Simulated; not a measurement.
The gradient vanishes at this geometry of C3H8Si2 (point group Cs).

```xyz
13

Si     2.1567     0.2361    -0.2264
C     -1.2815     0.6349     0.3993
C     -1.2766    -0.4060    -0.6403
C     -0.8192    -0.7757     0.7728
Si     0.9234    -1.2323     1.2383
H      3.6184     0.0373    -0.0201
H      1.8887    -0.0173    -1.6761
H      1.8804     1.6849     0.0231
H     -2.2336     0.9425     0.8148
H     -0.5328     1.4160     0.3592
H     -2.2253    -0.8263    -0.9519
H     -0.5245    -0.3632    -1.4179
H     -1.5739    -1.3309     1.3252
```
Charge 0, spin multiplicity 1.

Minimum or saddle, according to PBE0/def2-TZVP, restricted?

Saddle of order 2, 92i, 61i cm⁻¹. Harmonic wavenumbers (cm⁻¹): 92i, 61i, 147, 187, 285, 368 (the lowest ones). The lowest imaginary mode moves mainly H8, H7, H6. Stepping along it and relaxing lowers the energy by 1.10 kcal/mol: the bonds are kept (that point against this one: sorted bond angles differing by up to 29°; C–C–C–Si torsions 70/132° against 112°), and the point group is then C1 (minimum). Another start of this set ends 25.9 kcal/mol lower than the final point (C1C[Si][SiH2]C1; C1).
